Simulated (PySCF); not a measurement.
Predicted microwave data (PBE0-D3(BJ)/def2-SVP geometry optimisation, gas phase (PySCF 2.14.0)) for one isomer of C3H9AlS:

| Property | Result |
| --- | --- |
| Rotational constants | A = 5374, B = 1689, C = 1558 MHz |
| Dipole components | \|μa\| = 1.00 D, \|μb\| = 0.73 D, \|μc\| = 1.03 D |
| Inertial defect | -68.97 u·Å² |
| κ | -0.93 |

Task: Which structure is it? (One computed conformer of each.)
A. `[CH3:1][CH:2]([CH3:3])[S:4][AlH2:5]` with C1–C2–S4–Al5 134°, C2–S4–Al5–H -2° and 179°
B. `[CH3:1][CH2:2][S:3][AlH:4][CH3:5]` with C1–C2–S3–Al4 89°, C2–S3–Al4–C5 -178°

Result: A. It is CC(C)[S][AlH2], a near-prolate asymmetric top, point group C1. The candidates at the same level (rigid rotor, commonest isotopes):

```tsv
SMILES	A (MHz)	B (MHz)	C (MHz)	μa (D)	μb (D)	μc (D)	Δ (u·Å²)	point group	rotor
CC(C)[S][AlH2]	5374	1689	1558	1.00	0.73	1.03	-68.97	C1	near-prolate asymmetric top
CC[S][AlH][CH3]	7008	1412	1286	0.09	0.92	0.26	-37.03	C1	near-prolate asymmetric top
```

`CC[S][AlH][CH3]` has A 30 % too high. No structure here is proved a minimum.

Timing: of two timed runs behind this (PBE0-D3(BJ)/def2-SVP geometry optimisation; inputs of 14 atoms), the shorter needed 29 s of wall time and the longer 80 s, on one thread of Arm Neoverse V1. The hosts were shared with other jobs.
